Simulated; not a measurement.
Task: Charge is removed step by step from the 6d down level of neutral livermorium, starting from [Rn] 5f14 6d(up 5, down 5) 7s2 7p4. Method: scalar-relativistic Kohn-Sham, SCAN, spin-polarised, spherical densities, finite nucleus; open shells are filled with parallel spins first (spin-orbit coupling, left out, can overturn this in heavy ions); meta-GGA in the generalised Kohn-Sham scheme; Fermi nuclear charge, rms radius 6.12 fm (estimated from 0.836 A^(1/3) + 0.57 fm); computed with a radial shooting solver on a logarithmic mesh with Libxc functionals. At the starting occupation the eigenvalue is -26.614 eV. Estimate the energy to remove one whole electron from this level, the eigenvalue at the end, and how far E(n) bends from a straight line.

Result: Delta-SCF 31.914 eV; final eigenvalue -37.596 eV; the deviation from the straight line is -1.372 eV at 0.5 electron removed, the largest on the grid computed. Slater's transition state (half an electron removed) gives 31.848 eV. Integrating minus the eigenvalue over the occupation (Janak's theorem) gives 31.935 eV. In this scalar-relativistic scheme the density is built from large components alone, so the theorem holds only approximately. The mean slope of the eigenvalue, de/dn, is 11.0 eV per electron.

Time and hardware: 9 timed runs behind this took 0.38 to 0.43 s of wall time each (median 0.4 s), on one thread (processor not recorded).
